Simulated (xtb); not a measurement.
xtb input (GFN2-xTB):

```bash
xtb mol.xyz --gfn 2 --sp --chrg -1 --uhf 0
```
mol.xyz:
```
13

C      2.12208056     0.33996240     0.25979438
C      0.76873238     0.19843761     0.07502267
C     -0.22577217     1.12867071    -0.32299187
C     -1.49188309     0.48008552    -0.36497193
C     -1.42267500    -0.83987938    -0.01900325
C      0.03217134    -1.13989205     0.29427153
H      2.74048260    -0.49423230     0.57213634
H      2.61942616     1.29072432     0.09981275
H     -0.04676398     2.16980720    -0.55779168
H     -2.41324468     0.98722626    -0.64378341
H     -2.23199419    -1.55385629     0.03007456
H      0.45517351    -1.91517968    -0.35739282
H      0.18099642    -1.48879836     1.32421505
```

End of the output:

```
         :::::::::::::::::::::::::::::::::::::::::::::::::::::
         ::                     SUMMARY                     ::
         :::::::::::::::::::::::::::::::::::::::::::::::::::::
         :: total energy             -16.519673129647 Eh    ::
         :: gradient norm              0.030410385830 Eh/a0 ::
         :: HOMO-LUMO gap              2.538823291574 eV    ::
         ::.................................................::
         :: SCC energy               -16.797701088020 Eh    ::
         :: -> isotropic ES            0.114558524006 Eh    ::
         :: -> anisotropic ES          0.022064124650 Eh    ::
         :: -> anisotropic XC          0.009587599968 Eh    ::
         :: -> dispersion             -0.009955999161 Eh    ::
         :: repulsion energy           0.278027958373 Eh    ::
         :: add. restraining           0.000000000000 Eh    ::
         :: total charge              -1.000000000000 e     ::
         :::::::::::::::::::::::::::::::::::::::::::::::::::::

           -------------------------------------------------
          |                Property Printout                |
           -------------------------------------------------

    * Orbital Energies and Occupations

         #    Occupation            Energy/Eh            Energy/eV
      -------------------------------------------------------------
         1        2.0000           -0.4123159             -11.2197
       ...           ...                  ...                  ...
         4        2.0000           -0.3520493              -9.5797
         5        2.0000           -0.3327951              -9.0558
         6        2.0000           -0.3148941              -8.5687
         7        2.0000           -0.2984033              -8.1200
         8        2.0000           -0.2952142              -8.0332
         9        2.0000           -0.2681078              -7.2956
        10        2.0000           -0.2360796              -6.4241
        11        2.0000           -0.2329605              -6.3392
        12        2.0000           -0.2233261              -6.0770
        13        2.0000           -0.2106192              -5.7312
        14        2.0000           -0.2038679              -5.5475
        15        2.0000           -0.1709248              -4.6511
        16        2.0000           -0.0781660              -2.1270 (HOMO)
        17                          0.0151340               0.4118 (LUMO)
        18                          0.0957672               2.6060
        19                          0.2724862               7.4147
        20                          0.3002087               8.1691
        21                          0.3247693               8.8374
        22                          0.3487087               9.4888
        23                          0.3774075              10.2698
        24                          0.3941496              10.7254
        25                          0.4062402              11.0544
        26                          0.4313114              11.7366
        27                          0.5286847              14.3862
       ...                                ...                  ...
        31                          0.8749410              23.8084
      -------------------------------------------------------------
                  HL-Gap            0.0933000 Eh            2.5388 eV
             Fermi-level           -0.0315160 Eh           -0.8576 eV

     #   Z          covCN         q      C6AA      α(0)
     1   6 C        2.834    -0.190    32.985     9.412
     2   6 C        2.989    -0.018    28.443     8.748
     3   6 C        2.955    -0.149    31.840     9.255
     4   6 C        2.973    -0.053    29.324     8.883
     5   6 C        2.935    -0.139    31.566     9.214
     6   6 C        3.867    -0.043    21.303     6.563
     7   1 H        0.925    -0.071     4.651     3.373
     8   1 H        0.925    -0.067     4.530     3.328
     9   1 H        0.925    -0.073     4.694     3.388
    10   1 H        0.925    -0.071     4.652     3.373
    11   1 H        0.926    -0.072     4.683     3.384
    12   1 H        0.924    -0.026     3.561     2.951
    13   1 H        0.924    -0.026     3.561     2.951

 Mol. C6AA /au·bohr⁶  :       2197.646407
 Mol. C8AA /au·bohr⁸  :      50390.037806
 Mol. α(0) /au        :         74.823089

Wiberg/Mayer (AO) data.
largest (>0.10) Wiberg bond orders for each atom

 ---------------------------------------------------------------------------
     #   Z sym  total        # sym  WBO       # sym  WBO       # sym  WBO
 ---------------------------------------------------------------------------
     1   6 C    3.856 --     2 C    1.598     7 H    0.977     8 H    0.976
                             3 C    0.126
     2   6 C    3.977 --     1 C    1.598     3 C    1.312     6 C    0.989
     3   6 C    3.888 --     2 C    1.312     4 C    1.307     9 H    0.970
                             5 C    0.137     1 C    0.126
     4   6 C    3.978 --     5 C    1.619     3 C    1.307    10 H    0.967
     5   6 C    3.898 --     4 C    1.619     6 C    1.016    11 H    0.970
                             3 C    0.137
     6   6 C    3.986 --     5 C    1.016     2 C    0.989    13 H    0.962
                            12 H    0.962
     7   1 H    0.995 --     1 C    0.977
     8   1 H    0.995 --     1 C    0.976
     9   1 H    0.995 --     3 C    0.970
    10   1 H    0.995 --     4 C    0.967
    11   1 H    0.994 --     5 C    0.970
    12   1 H    0.999 --     6 C    0.962
    13   1 H    0.999 --     6 C    0.962
 ---------------------------------------------------------------------------

Topologies differ in total number of bonds
Writing topology from bond orders to xtbtopo.mol

molecular dipole:
                 x           y           z       tot (Debye)
 q only:       -0.297      -0.327       0.034
   full:       -0.305      -0.438       0.061       1.366
molecular quadrupole (traceless):
                xx          xy          yy          xz          yz          zz
 q only:       -8.364      -2.150       1.277      -2.083       1.292       7.088
  q+dip:       -6.750      -2.194       2.902      -1.201      -0.073       3.848
   full:       -7.300      -2.264       2.520      -1.446       0.282       4.780
Note: The following floating-point exceptions are signalling: IEEE_UNDERFLOW_FLAG IEEE_DENORMAL
normal termination of xtb

           -------------------------------------------------
          | TOTAL ENERGY              -16.519673129647 Eh   |
          | GRADIENT NORM               0.030410385830 Eh/α |
          | HOMO-LUMO GAP               2.538823291574 eV   |
           -------------------------------------------------

------------------------------------------------------------------------
------------------------------------------------------------------------
 total:
 SCF:
```
